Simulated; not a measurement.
Series PtX2(AsH3)2: binding per atom (eV) at several levels, gas phase, relaxed structures. Core potentials for Pt in the def2 sets, no spin–orbit coupling. Binding counts from free atoms in the multiplicity of their measured ground term, without zero-point energy. Singlets are spin-restricted. Names give formal oxidation states. The structures are stationary points that may keep the symmetry of their start. Correlated methods freeze inner cores and use unrestricted references for open shells.

```csv
species,state,geometry,PBE-D4/def2-TZVP,r2SCAN-D4/def2-TZVP,PBE0-D4/def2-SVP,PBE0-D4/def2-TZVP,MP2/def2-TZVP
trans-PtH2(AsH3)2 (As2PtH8),singlet,r2SCAN-D4/def2-SVP,2.59,2.61,2.51,2.54,2.47
cis-PtH2(AsH3)2 (As2PtH8),singlet,PBE0-D4/def2-SVP,2.63,2.64,2.55,2.58,2.51
trans-Pt(CN)2(AsH3)2 (C2H6As2N2Pt),singlet,r2SCAN-D4/def2-SVP,3.77,3.65,3.61,3.63,3.64
```

Q: Estimate the column for PBE-D4/def2-SVP.

A: trans-PtH2(AsH3)2 (As2PtH8) 2.56; cis-PtH2(AsH3)2 (As2PtH8) 2.60; trans-Pt(CN)2(AsH3)2 (C2H6As2N2Pt) 3.75.

Cost: 42 timed runs behind this (inputs of 11 to 13 atoms) needed 1.6 to 43 s of wall time each (median 7 s), on 4 threads of Arm Neoverse V1. The hosts were shared with other jobs. The program was a development build.
